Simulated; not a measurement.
Species: Md+. Configuration: [Rn] 5f12 7s1 7p1 (not the ground configuration).

All-electron calculation, Dirac Kohn-Sham, BLYP, spin-unpolarised, spherical densities, point nucleus; open shells are shared between the two j in proportion to 2j + 1. Program: a radial shooting solver on a logarithmic mesh with Libxc functionals.

Energy parts (hartree):
total: -35858.9399
kinetic: 46890.6957
electron-nucleus: -95307.5096
Hartree: 13131.5713
exchange-correlation: -573.6972

Orbitals (lengths in bohr, moments of r in powers of bohr):
orbital,occ.,eigenvalue (hartree),<r^2>
1s1/2,2,-5375.266,0.0001977
2s1/2,2,-1041.749,0.002867
2p1/2,2,-1006.741,0.001932
2p3/2,4,-779.9425,0.003089
3s1/2,2,-270.8120,0.01867
3p1/2,2,-255.0436,0.01662
3p3/2,4,-201.5072,0.02264
3d3/2,4,-177.7791,0.01678
3d5/2,6,-167.5996,0.01835
4s1/2,2,-72.91503,0.08502
4p1/2,2,-65.64985,0.08389
4p3/2,4,-51.05014,0.1094
4d3/2,4,-39.89625,0.1063
4d5/2,6,-37.32649,0.1140
4f5/2,6,-22.62632,0.1025
4f7/2,8,-21.90817,0.1060
5s1/2,2,-17.21347,0.3455
5p1/2,2,-14.21004,0.3678
5p3/2,4,-10.38847,0.4805
5d3/2,4,-6.07167,0.5773
5d5/2,6,-5.50888,0.6232
5f5/2,5.14286,-0.76612,1.284
5f7/2,6.85714,-0.68316,1.380
6s1/2,2,-2.77750,1.658
6p1/2,2,-1.87251,2.055
6p3/2,4,-1.26696,2.963
7s1/2,1,-0.44824,11.45
7p1/2,0.333333,-0.28884,17.32
7p3/2,0.666667,-0.23098,23.91

The highest occupied level is 7p3/2 at -6.285 eV. The density falls to 0.001 e/bohr^3 at r = 4.94 bohr.

The calculation behind this took 0.23 s (wall time) on one thread (processor not recorded).
